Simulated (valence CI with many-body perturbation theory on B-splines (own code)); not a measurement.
**E1 line list for Mc⁴⁹⁺**

Method: configuration interaction combined with many-body perturbation theory (CI+MBPT): six valence electrons over a frozen Dirac-Fock core [Kr] 4d10 4f14, radial functions for each j: 9 s, 9 p, 8 d, 6 f, 3 g, 1 h, with the one-electron correlation potential Σ1, the two-electron term Σ2, the three-electron term Σ3, Breit, model QED; selected CI, second order for the rest, scaled by the run's own slope (own B-spline code, finite nucleus).

The last digits are not significant, and no measured levels were compared; by estimate large intervals hold to a few tenths of a per cent, small ones and those within an open d or f shell to about a per cent. The list stops below the first excitations out of the core. The start configuration was taken from a lighter ion of the sequence.

Lines 1 to 27 of 27 in falling wavelength, among levels below 3172500 cm⁻¹, chosen from the strongest by gf and those to the six lowest levels. Wavelengths and rates use the calculated energies. Electric multipoles are in the length gauge with retardation, E1 and E2 with the static RPA response of the core. Weak lines are less certain than strong ones. Lines between different terms over intervals too small for the method are left out, as are lines whose strength nearly cancels. The highest levels of a list are the least certain.

Levels are named by their leading jj configuration (3d3/2^4 stands for four electrons in 3d with j = 3/2), which in mixed levels can hold well under half, so a name can repeat and another be missing.

| λ vac (nm) | Upper | Lower | A (s⁻¹) | S (a.u.) with core polarisation | S without |
| --- | --- | --- | --- | --- | --- |
| 17.70 | (5s^2 5p1/2 5p3/2^3) J=1 | (5s^2 5p1/2^2 5p3/2 5d5/2) J=1 | 1.44e+05 | 1.18e-06 | 1.28e-06 |
| 16.85 | (5s^2 5p1/2 5p3/2^3) J=2 | (5s^2 5p1/2^2 5p3/2 5d5/2) J=1 | 1.32e+06 | 1.56e-05 | 1.88e-05 |
| 16.11 | (5s^2 5p1/2 5p3/2^3) J=2 | (5s^2 5p1/2^2 5p3/2 5d5/2) J=3 | 3.49e+05 | 3.60e-06 | 4.28e-06 |
| 15.03 | (5s^2 5p1/2 5p3/2^3) J=1 | (5s^2 5p1/2^2 5p3/2 5d5/2) J=2 | 2.91e+06 | 1.47e-05 | 1.82e-05 |
| 14.42 | (5s^2 5p1/2 5p3/2^3) J=2 | (5s^2 5p1/2^2 5p3/2 5d5/2) J=2 | 5.85e+06 | 4.33e-05 | 5.23e-05 |
| 11.11 | (5s^2 5p1/2^2 5d3/2^2) J=2 | (5s^2 5p1/2^2 5p3/2 5d5/2) J=1 | 1.41e+08 | 4.76e-04 | 5.21e-04 |
| 10.78 | (5s^2 5p1/2^2 5d3/2^2) J=2 | (5s^2 5p1/2^2 5p3/2 5d5/2) J=3 | 8.89e+07 | 2.75e-04 | 3.09e-04 |
| 10.35 | (5s^2 5p1/2^2 5d3/2^2) J=0 | (5s^2 5p1/2^2 5p3/2 5d5/2) J=1 | 6.72e+07 | 3.68e-05 | 4.02e-05 |
| 9.996 | (5s^2 5p1/2^2 5d3/2^2) J=2 | (5s^2 5p1/2^2 5p3/2 5d5/2) J=2 | 1.16e+07 | 2.86e-05 | 3.34e-05 |
| 9.109 | (5s^2 5p1/2 5p3/2^3) J=1 | (5s^2 5p1/2^2 5p3/2 5d3/2) J=1 | 8.31e+05 | 9.30e-07 | 6.73e-07 |
| 9.034 | (5s^2 5p1/2 5p3/2^3) J=1 | (5s^2 5p1/2^2 5p3/2 5d3/2) J=0 | 2.07e+06 | 2.26e-06 | 2.56e-06 |
| 8.896 | (5s^2 5p1/2 5p3/2^3) J=2 | (5s^2 5p1/2^2 5p3/2 5d3/2) J=3 | 7.54e+06 | 1.31e-05 | 1.41e-05 |
| 8.880 | (5s^2 5p1/2 5p3/2^3) J=2 | (5s^2 5p1/2^2 5p3/2 5d3/2) J=1 | 2.10e+06 | 3.64e-06 | 5.44e-06 |
| 8.877 | (5s^2 5p1/2 5p3/2^3) J=1 | (5s^2 5p1/2^2 5p3/2 5d3/2) J=2 | 4.82e+06 | 4.99e-06 | 5.73e-06 |
| 8.659 | (5s^2 5p1/2 5p3/2^3) J=2 | (5s^2 5p1/2^2 5p3/2 5d3/2) J=2 | 2.20e+06 | 3.52e-06 | 2.97e-06 |
| 7.138 | (5s^2 5p1/2^2 5p3/2 5d3/2) J=1 | (5s^2 5p1/2^2 5p3/2^2) J=0 | 2.82e+10 | 1.52e-02 | 1.69e-02 |
| 6.988 | (5s^2 5p1/2^2 5d3/2^2) J=2 | (5s^2 5p1/2^2 5p3/2 5d3/2) J=3 | 3.30e+10 | 2.77e-02 | 3.10e-02 |
| 6.979 | (5s^2 5p1/2^2 5d3/2^2) J=2 | (5s^2 5p1/2^2 5p3/2 5d3/2) J=1 | 4.19e+10 | 3.52e-02 | 3.92e-02 |
| 6.953 | (5s^2 5p1/2^2 5p3/2 5d3/2) J=2 | (5s^2 5p1/2^2 5p3/2^2) J=2 | 4.14e+10 | 3.43e-02 | 3.83e-02 |
| 6.841 | (5s^2 5p1/2^2 5d3/2^2) J=2 | (5s^2 5p1/2^2 5p3/2 5d3/2) J=2 | 4.47e+10 | 3.53e-02 | 3.94e-02 |
| 6.817 | (5s^2 5p1/2^2 5p3/2 5d3/2) J=1 | (5s^2 5p1/2^2 5p3/2^2) J=2 | 7.44e+10 | 3.49e-02 | 3.89e-02 |
| 6.808 | (5s^2 5p1/2^2 5p3/2 5d3/2) J=3 | (5s^2 5p1/2^2 5p3/2^2) J=2 | 9.69e+09 | 1.06e-02 | 1.18e-02 |
| 6.673 | (5s^2 5p1/2^2 5d3/2^2) J=0 | (5s^2 5p1/2^2 5p3/2 5d3/2) J=1 | 1.50e+11 | 2.20e-02 | 2.45e-02 |
| 5.265 | (5s^2 5p1/2^2 5p3/2 5d5/2) J=2 | (5s^2 5p1/2^2 5p3/2^2) J=2 | 6.50e+11 | 2.34e-01 | 2.60e-01 |
| 5.171 | (5s^2 5p1/2^2 5p3/2 5d5/2) J=1 | (5s^2 5p1/2^2 5p3/2^2) J=0 | 1.01e+12 | 2.06e-01 | 2.29e-01 |
| 5.070 | (5s^2 5p1/2^2 5p3/2 5d5/2) J=3 | (5s^2 5p1/2^2 5p3/2^2) J=2 | 1.81e+12 | 8.13e-01 | 9.04e-01 |
| 5.001 | (5s^2 5p1/2^2 5p3/2 5d5/2) J=1 | (5s^2 5p1/2^2 5p3/2^2) J=2 | 1.05e+11 | 1.95e-02 | 2.18e-02 |

The calculation behind this took 9.2 min of wall time on one thread of Intel Xeon at 2.3 GHz. The host was shared with other jobs.
